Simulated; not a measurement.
Spin polarisation of the 6d3 shell in Db. Start: [Rn] 5f14 6d(up 1.5, down 1.5) 7s2; electrons of 6d are moved from spin down to spin up, other shells keep equal spins. All-electron calculation, non-relativistic Kohn-Sham, PBEsol, spin-polarised, spherical densities, point nucleus. Program: a radial shooting solver on a logarithmic mesh with Libxc functionals.

moment (Bohr magnetons)  E - E(0) (eV)  e(6d up) (eV)  e(6d down) (eV)  7s down minus up (eV)  6p down minus up (eV)
0                                0.000         -5.378           -5.378                  0.000                  0.000
0.75                            -0.076         -5.570           -5.166                  0.194                  0.340
1.5                             -0.303         -5.744           -4.935                  0.390                  0.681
2.25                            -0.684         -5.901           -4.681                  0.587                  1.023
3                               -1.219         -6.038           -4.404                  0.787                  1.368

At moment 3 the spin-polarisation energy is -1.219 eV and the 6d exchange splitting 1.634 eV, that is 0.545 eV per Bohr magneton; E = -I m^2/4 would give I = 0.542 eV.

Run times: 5 timed runs behind this needed 0.31 to 0.33 s of wall time each (median 0.32 s), on one thread (processor not recorded).
